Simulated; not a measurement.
Results of a calculation; reference values are marked as such.
Task: These are the eigenvalues of the occupied orbitals of an atom or ion with whole-number occupations (hartree). Level of theory: non-relativistic Kohn-Sham, TPSS, spin-polarised, spherical densities, point nucleus; meta-GGA in the generalised Kohn-Sham scheme (a radial shooting solver on a logarithmic mesh with Libxc functionals).

| orbital | eigenvalue |
|---|---|
| 1s down | -4317.721 |
| 1s up | -4317.720 |
| 2s up | -845.9147 |
| 2s down | -845.7179 |
| 2p up | -823.3065 |
| 2p down | -823.1604 |
| 3s up | -292.8158 |
| 3s down | -292.7460 |
| 3p up | -282.0582 |
| 3p down | -281.9798 |
| 3d up | -262.3202 |
| 3d down | -262.1692 |
| 4s up | -139.0423 |
| 4s down | -138.6609 |
| 4p up | -134.0029 |
| 4p down | -133.6107 |
| 4d up | -124.9974 |
| 4d down | -124.5859 |

Which element is it, and in what charge state? The configuration may be excited. Open shells, if any, are filled with parallel spins first.

Result: Z = 98, californium, charge +55: Cf55+ in [Kr] 4d7. The list shows which subshells hold electrons but not how many an open one holds; the 1s level, -4317.7 hartree, gives Z - s = 92.9 by -(Z - s)^2/2, which with screening narrows Z to a few neighbours, and the depths of the outer levels then fix element, charge and occupations together.

The calculation behind this needed 0.11 s (wall time) on one thread (processor not recorded).
